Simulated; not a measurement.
Basis-set series for CH₃BN₂O (`N#CB(N)O`). The species carries charge 0 and has multiplicity 1. The geometry is a stationary point of PBE0-D4/def2-TZVP. It is one conformer, not always the lowest.

| functional | basis | functions | energy (Eh) | HOMO (eV) | LUMO (eV) |
| --- | --- | --- | --- | --- | --- |
| PBE0-D4 | def2-TZVPP | 197 | -249.40699 | -8.59 | -0.75 |
| PBE0-D4 | def2-QZVPP | 375 | -249.42096 | -8.63 | -0.81 |
| ωB97M-V | def2-TZVPP | 197 | -249.61956 | -10.96 | 1.43 |
| ωB97M-V | def2-QZVPP | 375 | -249.63252 | -11.00 | 1.34 |

Problem. Give the rows for def2-SVP. (Estimate.)

Solution. The calculation gave: 
```tsv
functional	basis	functions	energy (Eh)	HOMO (eV)	LUMO (eV)
PBE0-D4	def2-SVP	85	-249.11676	-8.32	-0.45
ωB97M-V	def2-SVP	85	-249.32037	-10.67	1.81
```

Positive LUMOs are unbound and depend on the basis.

Program: an electronic-structure code.

Wall-clock times of runs on this molecule (8 atoms): PBE0-D4/def2-SVP single point, 1 s; PBE0-D4/def2-TZVP vibrational analysis, 1.7 min. They ran on 2 threads of Arm Neoverse V1. The hosts were shared with other jobs. The program was a development build.
